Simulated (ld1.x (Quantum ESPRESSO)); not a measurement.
europium TM: all-electron and pseudo phase curves

* Element: Eu (Z = 63)
* Generator: ld1.x (Quantum ESPRESSO) 7.5
* Type: norm-conserving Troullier–Martins (Kleinman–Bylander form)
* Functional: LDA (PZ)
* Relativity: scalar-relativistic
* Frozen core: [Kr] 4d10 5s2
* Valence charge: 15
* Reference configuration: 4f7 5p6 5d0 6s2 6p0
* Partial waves: 5p (bound): rc 1.60 bohr; 5d (bound, empty): rc 3.25 bohr; 4f (bound): rc 1.30 bohr; 6s (bound): rc 3.10 bohr
* Local potential: the s channel
* Core correction: none

The phase is arctan(r·u′/u) with u = r·R(r), unwrapped; energies in Ry, scanned from -4 to 5 Ry. A pole is an energy at which the radial function vanishes at the test radius. The pseudo phase is shifted by a multiple of π to meet the all-electron one at the reference energy, and phase errors are pseudo minus all-electron; the curves can meet again beyond the range given. Levels narrower than the energy grid can be missing from the lists of poles.

```csv
channel,radius (bohr),reference energy (Ry),"poles, all-electron","poles, pseudo",unbroken range about the reference energy with phases within 0.05 rad,phase error 1 Ry above the reference energy (rad)
s,3.54,-0.28,"-3.28, 1.12","0.95, 3.52",-3.2 to 1.3,-0.024
p,3.54,-1.75,"-1.71, 2.06","-1.71, 3.17",below -0.5,+0.028
d,3.54,-0.13,"0.30, 3.81",0.32,below 0.9,+0.044
f,3.54,-0.21,"-0.20, 2.40","-0.20, 3.85",below 0.2,+0.288
```

Phases in the p channel:

```json
{"E (Ry)": "-4.00", "all-electron": "1.419", "pseudo": "1.420"}
{"E (Ry)": "-3.76", "all-electron": "1.413", "pseudo": "1.414"}
{"E (Ry)": "-3.52", "all-electron": "1.407", "pseudo": "1.408"}
{"E (Ry)": "-3.28", "all-electron": "1.399", "pseudo": "1.401"}
{"E (Ry)": "-3.04", "all-electron": "1.390", "pseudo": "1.392"}
{"E (Ry)": "-2.80", "all-electron": "1.379", "pseudo": "1.381"}
{"E (Ry)": "-2.56", "all-electron": "1.365", "pseudo": "1.368"}
{"E (Ry)": "-2.32", "all-electron": "1.344", "pseudo": "1.347"}
{"E (Ry)": "-2.08", "all-electron": "1.302", "pseudo": "1.307"}
{"E (Ry)": "-1.84", "all-electron": "0.966", "pseudo": "0.982"}
{"E (Ry)": "-1.60", "all-electron": "-1.704", "pseudo": "-1.699"}
{"E (Ry)": "-1.36", "all-electron": "-1.779", "pseudo": "-1.770"}
{"E (Ry)": "-1.12", "all-electron": "-1.822", "pseudo": "-1.808"}
{"E (Ry)": "-0.88", "all-electron": "-1.865", "pseudo": "-1.844"}
{"E (Ry)": "-0.64", "all-electron": "-1.921", "pseudo": "-1.886"}
{"E (Ry)": "-0.40", "all-electron": "-2.005", "pseudo": "-1.941"}
{"E (Ry)": "-0.16", "all-electron": "-2.148", "pseudo": "-2.022"}
{"E (Ry)": "0.08", "all-electron": "-2.446", "pseudo": "-2.153"}
{"E (Ry)": "0.32", "all-electron": "-3.122", "pseudo": "-2.394"}
{"E (Ry)": "0.56", "all-electron": "-3.912", "pseudo": "-2.878"}
{"E (Ry)": "0.80", "all-electron": "-4.292", "pseudo": "-3.583"}
{"E (Ry)": "1.04", "all-electron": "-4.465", "pseudo": "-4.068"}
{"E (Ry)": "1.28", "all-electron": "-4.562", "pseudo": "-4.310"}
{"E (Ry)": "1.52", "all-electron": "-4.624", "pseudo": "-4.441"}
{"E (Ry)": "1.76", "all-electron": "-4.669", "pseudo": "-4.522"}
{"E (Ry)": "2.00", "all-electron": "-4.705", "pseudo": "-4.577"}
{"E (Ry)": "2.24", "all-electron": "-4.735", "pseudo": "-4.617"}
{"E (Ry)": "2.48", "all-electron": "-4.763", "pseudo": "-4.648"}
{"E (Ry)": "2.72", "all-electron": "-4.791", "pseudo": "-4.674"}
{"E (Ry)": "2.96", "all-electron": "-4.821", "pseudo": "-4.695"}
{"E (Ry)": "3.20", "all-electron": "-4.856", "pseudo": "-4.715"}
{"E (Ry)": "3.44", "all-electron": "-4.900", "pseudo": "-4.732"}
{"E (Ry)": "3.68", "all-electron": "-4.963", "pseudo": "-4.749"}
{"E (Ry)": "3.92", "all-electron": "-5.064", "pseudo": "-4.766"}
{"E (Ry)": "4.16", "all-electron": "-5.263", "pseudo": "-4.784"}
{"E (Ry)": "4.40", "all-electron": "-5.772", "pseudo": "-4.803"}
{"E (Ry)": "4.64", "all-electron": "-6.766", "pseudo": "-4.825"}
{"E (Ry)": "4.88", "all-electron": "-7.312", "pseudo": "-4.851"}
```

Run time: the run behind this took 3.6 s of wall time on one thread (processor not recorded).
